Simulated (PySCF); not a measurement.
Intended: HSb (SMILES [SbH]), triplet, at a GFN2-xTB geometry (all electrons, no relativity), SCAN/3-21G (PySCF).

The PySCF input:
```python
from pyscf import gto, scf, dft

mol = gto.Mole()
mol.atom = '''
Sb    0.00000000    0.00000000    0.93448596
H     0.00000000    0.00000000    1.72676754
'''
mol.basis = '3-21g'
mol.spin = 2
mol.verbose = 4
mol.build()

mf = dft.UKS(mol)
mf.xc = 'scan'
mf.kernel()
```

Output, abridged:

```
PySCF version 2.14.0

[INPUT] verbose = 4
[INPUT] num. atoms = 2
[INPUT] num. electrons = 52
[INPUT] charge = 0
[INPUT] spin (= nelec alpha-beta = 2S) = 2
[INPUT] symmetry False subgroup None
[INPUT] Mole.unit = angstrom
[INPUT] Symbol           X                Y                Z      unit          X                Y                Z       unit  Magmom
[INPUT]  1 Sb     0.000000000000   0.000000000000   0.934485960000 AA    0.000000000000   0.000000000000   1.765922531651 Bohr   0.0
[INPUT]  2 H      0.000000000000   0.000000000000   1.726767540000 AA    0.000000000000   0.000000000000   3.263117731389 Bohr   0.0

nuclear repulsion = 34.0636945729825
number of shells = 15
number of NR pGTOs = 84
number of NR cGTOs = 33
basis = 3-21g
ecp = {}

******** <class 'pyscf.dft.uks.UKS'> ********
method = UKS
initial guess = minao
damping factor = 0
level_shift factor = 0
DIIS = <class 'pyscf.scf.diis.CDIIS'>
diis_start_cycle = 1
diis_space = 8
diis_damp = 0
SCF conv_tol = 1e-09
SCF conv_tol_grad = None
SCF max_cycles = 50
direct_scf = True
direct_scf_tol = 1e-13
number electrons alpha = 27  beta = 25
XC library pyscf.dft.libxc version 7.1.2
    S. Lehtola, C. Steigemann, M. J. T. Oliveira, and M. A. L. Marques,  SoftwareX 7, 1–5 (2018)
XC functionals = scan
    J. Sun, A. Ruzsinszky, and J. P. Perdew,  Phys. Rev. Lett. 115, 036402 (2015)
    J. Sun, A. Ruzsinszky, and J. P. Perdew,  Phys. Rev. Lett. 115, 036402 (2015)
radial grids:
    Treutler-Ahlrichs [JCP 102, 346 (1995); DOI:10.1063/1.469408] (M4) radial grids

becke partition: Becke, JCP 88, 2547 (1988); DOI:10.1063/1.454033
pruning grids: <function nwchem_prune>
grids dens level: 3
symmetrized grids: False
atomic radii adjust function: <function treutler_atomic_radii_adjust>
small_rho_cutoff = 0
Set gradient conv threshold to 3.16228e-05
tot grids = 31768
init E= -6275.51856793754

cycle= 1 E= -6287.93777349046  delta_E= -12.4  |g|= 0.0648  |ddm|= 1.68
cycle= 2 E= -6287.94053188965  delta_E= -0.00276  |g|= 0.0161  |ddm|= 0.486
cycle= 3 E= -6287.94072462786  delta_E= -0.000193  |g|= 0.00396  |ddm|= 0.105
cycle= 4 E= -6287.94073483564  delta_E= -1.02e-05  |g|= 0.000299  |ddm|= 0.014
cycle= 5 E= -6287.94073490969  delta_E= -7.4e-08  |g|= 9.14e-05  |ddm|= 0.00218
cycle= 6 E= -6287.94073491657  delta_E= -6.88e-09  |g|= 1.98e-05  |ddm|= 0.000579
cycle= 7 E= -6287.94073491692  delta_E= -3.49e-10  |g|= 1.67e-06  |ddm|= 8.68e-05
Extra cycle  E= -6287.94073491693  delta_E= -1.27e-11  |g|= 5.75e-07  |ddm|= 9.21e-06
converged SCF energy = -6287.94073491693  <S^2> = 2.003298  2S+1 = 3.0021978
```

**Question.** What went wrong, and how is it mended?

**Answer.** Atom 1 was placed far too close to atom 2. The run ends without an error, but with the wrong result: -6287.94073 Eh against -6289.15885 Eh for the correct input (764.4 kcal/mol). Signs: nuclear repulsion 34.06 Eh in place of 15.33 Eh. Mend: move it back to a bonding distance.
```diff
 mol.atom = '''
-Sb    0.00000000    0.00000000    0.93448596
+    Sb   -0.00000000   -0.00000000   -0.03385819
```
